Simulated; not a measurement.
Relaxation of B2Cl4 (start arrangement: direct bond, ends eclipsed). Method: B3LYP (VWN5)-D3(BJ)/def2-TZVP, restricted.

Input:
```yaml
crystal:
  periodic: [false, false, false]
  atoms:
    - { symbol: B, position_ang: [0.0, 0.0, -0.84] }
    - { symbol: B, position_ang: [0.0, 0.0, 0.84] }
    - { symbol: Cl, position_ang: [1.6108, 0.0, -1.77] }
    - { symbol: Cl, position_ang: [-1.6108, 0.0, -1.77] }
    - { symbol: Cl, position_ang: [1.6108, 0.0, 1.77] }
    - { symbol: Cl, position_ang: [-1.6108, 0.0, 1.77] }
basis:
  gaussian: { orbitals: def2-TZVP }
hamiltonian:
  xc: b3lyp5
  dispersion: d3bj
magnetization:
  spin_polarized: false
relax:
  f_tol: 0.004
  max_steps: 150
  escape_saddle: false
```

Output:

```
[...]
integrals: 0.18 GiB planned
1390 factors; their error is unknown
mean field: 1.45 GiB planned
mean field evaluation 1: about -51441.1786 eV, gradient 1.8e1 eV
mean field evaluation 2: about -51440.9973 eV, gradient 2.0e1 eV
mean field evaluation 4: about -51442.0484 eV, gradient 1.0e0 eV
mean field evaluation 8: about -51442.1679 eV, gradient 2.1e-1 eV
mean field evaluation 16: about -51442.1680 eV, gradient 1.8e-5 eV
mean field -51442.16797514 eV, -1890.4648043327 hartree, gradient 1.8e-5 eV, S^2 0.000000; 0 other end points of the search recorded, 0 dependent functions left out
the calculation of the forces begins
reference -51442.16825928 eV, -1890.4648147747 hartree; 39, 39 occupied and 171, 171 virtual orbitals, 1390 factors
relax step   1: F+E_penalty+E_count = -51442.59524422 eV  Δ(F+E_penalty+E_count) = +0.000e0 eV  max|allowed force component| = 2.287e0 eV/Å  Δτ_max = 0.0000 Å  (28 SCF iters, accepted)
these checks for a lower state are left out or cut short: starts, cluster_reference, orbital_swaps, neighbouring_geometries, increment
integrals: 0.18 GiB planned
1390 factors; their error is unknown
mean field: 1.46 GiB planned
mean field -51442.60068499 eV, -1890.4807061261 hartree, gradient 2.1e-5 eV, S^2 0.000000; 0 other end points of the search recorded, 0 dependent functions left out
the calculation of the forces begins
reference -51442.60096643 eV, -1890.4807164689 hartree; 39, 39 occupied and 171, 171 virtual orbitals, 1390 factors
relax step   2: F+E_penalty+E_count = -51443.03489954 eV  Δ(F+E_penalty+E_count) = -4.397e-1 eV  max|allowed force component| = 1.465e0 eV/Å  Δτ_max = 0.0908 Å  (31 SCF iters, accepted)
these checks for a lower state are left out or cut short: starts, cluster_reference, orbital_swaps, neighbouring_geometries, increment
integrals: 0.18 GiB planned
1390 factors; their error is unknown
mean field: 1.47 GiB planned
mean field evaluation 32: about -51442.7033 eV, gradient 2.0e-5 eV
mean field -51442.70333108 eV, -1890.4844783005 hartree, gradient 2.0e-5 eV, S^2 0.000000; 0 other end points of the search recorded, 0 dependent functions left out
the calculation of the forces begins
reference -51442.70360846 eV, -1890.4844884942 hartree; 39, 39 occupied and 171, 171 virtual orbitals, 1390 factors
relax step   3: F+E_penalty+E_count = -51443.15371253 eV  Δ(F+E_penalty+E_count) = -1.188e-1 eV  max|allowed force component| = 2.218e-1 eV/Å  Δτ_max = 0.0709 Å  (31 SCF iters, accepted)
these checks for a lower state are left out or cut short: starts, cluster_reference, orbital_swaps, neighbouring_geometries, increment
integrals: 0.18 GiB planned
1390 factors; their error is unknown
mean field: 1.47 GiB planned
mean field -51442.71289104 eV, -1890.4848296224 hartree, gradient 2.0e-5 eV, S^2 0.000000; 0 other end points of the search recorded, 0 dependent functions left out
the calculation of the forces begins
reference -51442.71316918 eV, -1890.4848398440 hartree; 39, 39 occupied and 171, 171 virtual orbitals, 1390 factors
relax step   4: F+E_penalty+E_count = -51443.15993839 eV  Δ(F+E_penalty+E_count) = -6.226e-3 eV  max|allowed force component| = 4.518e-2 eV/Å  Δτ_max = 0.0137 Å  (33 SCF iters, accepted)
these checks for a lower state are left out or cut short: starts, cluster_reference, orbital_swaps, neighbouring_geometries, increment
integrals: 0.18 GiB planned
1390 factors; their error is unknown
mean field: 1.47 GiB planned
mean field -51442.71313157 eV, -1890.4848384619 hartree, gradient 2.0e-5 eV, S^2 0.000000; 0 other end points of the search recorded, 0 dependent functions left out
the calculation of the forces begins
reference -51442.71340975 eV, -1890.4848486846 hartree; 39, 39 occupied and 171, 171 virtual orbitals, 1390 factors
relax step   5: F+E_penalty+E_count = -51443.15999526 eV  Δ(F+E_penalty+E_count) = -5.688e-5 eV  max|allowed force component| = 1.209e-2 eV/Å  Δτ_max = 0.0010 Å  (33 SCF iters, accepted)
these checks for a lower state are left out or cut short: starts, cluster_reference, orbital_swaps, neighbouring_geometries, increment
integrals: 0.18 GiB planned
1390 factors; their error is unknown
mean field: 1.47 GiB planned
mean field -51442.71314882 eV, -1890.4848390957 hartree, gradient 6.0e-5 eV, S^2 0.000000; 0 other end points of the search recorded, 0 dependent functions left out
the calculation of the forces begins
reference -51442.71342699 eV, -1890.4848493184 hartree; 39, 39 occupied and 171, 171 virtual orbitals, 1390 factors
relax step   6: F+E_penalty+E_count = -51443.15999911 eV  Δ(F+E_penalty+E_count) = -3.845e-6 eV  max|allowed force component| = 1.480e-4 eV/Å  Δτ_max = 0.0003 Å  (22 SCF iters, accepted)
integrals: 0.18 GiB planned
1390 factors; their error is unknown
mean field: 1.47 GiB planned
mean field evaluation 64: about -51442.7131 eV, gradient 1.5e-2 eV
mean field -51442.71314882 eV, -1890.4848390957 hartree, gradient 6.0e-5 eV, S^2 0.000000; 1 other end points of the search recorded, 0 dependent functions left out
the calculation of the forces begins
reference -51442.71342699 eV, -1890.4848493184 hartree; 39, 39 occupied and 171, 171 virtual orbitals, 1390 factors
Total energy: -51443.16027728 eV, -1890.5012707638 hartree
Atom 0 at    -0.000000     0.000000    -0.855729 Å, force     0.000000    -0.000000    -0.000148 eV/Å
Atom 1 at    -0.000000     0.000000     0.855729 Å, force     0.000000     0.000000     0.000148 eV/Å
Atom 2 at     1.504095    -0.000000    -1.745985 Å, force     0.000038     0.000000     0.000148 eV/Å
Atom 3 at    -1.504095    -0.000000    -1.745985 Å, force    -0.000038    -0.000000     0.000148 eV/Å
Atom 4 at     1.504095    -0.000000     1.745985 Å, force     0.000038    -0.000000    -0.000148 eV/Å
Atom 5 at    -1.504095    -0.000000     1.745985 Å, force    -0.000038    -0.000000    -0.000148 eV/Å
Dipole moment:     0.000000    -0.000000    -0.000000 e Å
```

Vibrations at the relaxed geometry, end of the output:

```
the calculation of the forces begins
reference -51442.71349852 eV, -1890.4848519472 hartree; 39, 39 occupied and 171, 171 virtual orbitals, 1390 factors
WARN: phonons: modes at or below zero, which the zero-point energy, F, S and C_V leave out: 1, the lowest at -26.88 cm⁻¹ …
Total energy: -51443.16027728 eV, -1890.5012707638 hartree
Atom 0 at     0.000000     0.000000    -0.855729 Å, force     0.000000    -0.000000    -0.000148 eV/Å
Atom 1 at     0.000000     0.000000     0.855729 Å, force     0.000000     0.000000     0.000148 eV/Å
Atom 2 at     1.504095     0.000000    -1.745985 Å, force     0.000038     0.000000     0.000148 eV/Å
Atom 3 at    -1.504095     0.000000    -1.745985 Å, force    -0.000038    -0.000000     0.000148 eV/Å
Atom 4 at     1.504095     0.000000     1.745985 Å, force     0.000038    -0.000000    -0.000148 eV/Å
Atom 5 at    -1.504095     0.000000     1.745985 Å, force    -0.000038     0.000000    -0.000148 eV/Å
Dipole moment:     0.000000     0.000000    -0.000000 e Å
Vibrations: -26.88 117.69 188.67 255.10 256.26 293.72 398.64 560.64 731.88 925.13 946.67 1103.09 cm⁻¹, zero-point energy 0.358158 eV
```

Outcome: the network of the start is kept, and the end is planar, 5 bonds (2 B with 3 neighbours, 4 Cl with 1 neighbour), SMILES ClB(Cl)B(Cl)Cl; probably a shallow saddle point (27i cm⁻¹; another run reaches a lower structure with the same bonds). Another start of this set ends 2.35 kcal/mol lower at this level (three-dimensional, 5 bonds (2 B with 3 neighbours, 4 Cl with 1 neighbour); that end against this one: another conformation, Cl–B–B–Cl torsions 90° against 0/180°; D2d). Bonds are judged by distance (1.2 times the sum of covalent radii, 1.32 for bridging hydrogen, 1.5 where pieces are held stiffly; atoms across a flat four-ring of two O, N, S or halogen bridges, and doubly bridged s-block atoms, are not joined).
